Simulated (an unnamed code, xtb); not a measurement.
PBE against CCSD(T) for SnH2, multiplicity 1. Each level is taken at its own relaxed geometries (xtb for GFN-FF, GFN1-xTB, GFN2-xTB; the unnamed code for the rest; where no basis is named, def2-TZVP with def2 ECPs; correlated levels with the program's default frozen cores; DFT functionals carry a dispersion term only where D3 is named).

The structure compared is the lowest at CCSD(T) among those that both levels reach and that pass the checks made (modes over 15 cm⁻¹, clear bonding, no singlet with degenerate open orbitals and, where defined, T1 under 0.022 for singlets or 0.03 for open shells and <S²> within 0.1 of the pure value). Its geometry at PBE:

```xyz
3

Sn     0.0000     0.0000    -0.8451
H      1.2657     0.0000     0.4225
H     -1.2657     0.0000     0.4225
```
Charge 0, spin multiplicity 1.

```tsv
quantity	GFN-FF	GFN1-xTB	GFN2-xTB	PBE	CCSD(T)
mean Sn–H bond (Å)	1.663	1.785	1.801	1.791	___
highest mode (cm⁻¹)	-	1801	1465	1662	___
harmonic zero-point energy (kcal/mol)	-	6.30	5.12	5.82	___
```

**Question.** Estimate the withheld CCSD(T) values from the levels shown.

**Answer.** 
- mean Sn–H bond (Å), CCSD(T): 1.761
- highest mode (cm⁻¹), CCSD(T): 1770
- harmonic zero-point energy (kcal/mol), CCSD(T): 6.20

PBE − CCSD(T): mean Sn–H bond (Å) +0.030; highest mode (cm⁻¹) -108; harmonic zero-point energy (kcal/mol) -0.38.

A dash: that level gave no like point that passes the checks, or, for GFN-FF, its modes and saddle points are not compared.

The ab initio and DFT runs are restricted. Only some starts were tried; other isomers or loose complexes may lie lower. Modes are matched by rank, not by symmetry. 

CCSD(T) is a level with limits of its own, so these are differences from it and not errors. Differences are taken before rounding.
CCSD(T): The log notes that the restricted HF determinant, a minimum among restricted ones, is lowered by spin polarisation, as is common in HF with low-lying triplets, stretched bonds or diradicals.
CCSD(T): Frozen orbitals beyond the core potentials: 4.
GFN-FF builds its bonding topology from the geometry at which each relaxation starts.
Bonds are judged by distance (1.2 times the sum of covalent radii, 1.32 for bridging hydrogen, 1.5 where pieces are held stiffly; atoms across a flat four-ring of two O, N, S or halogen bridges, and doubly bridged s-block atoms, are not joined).
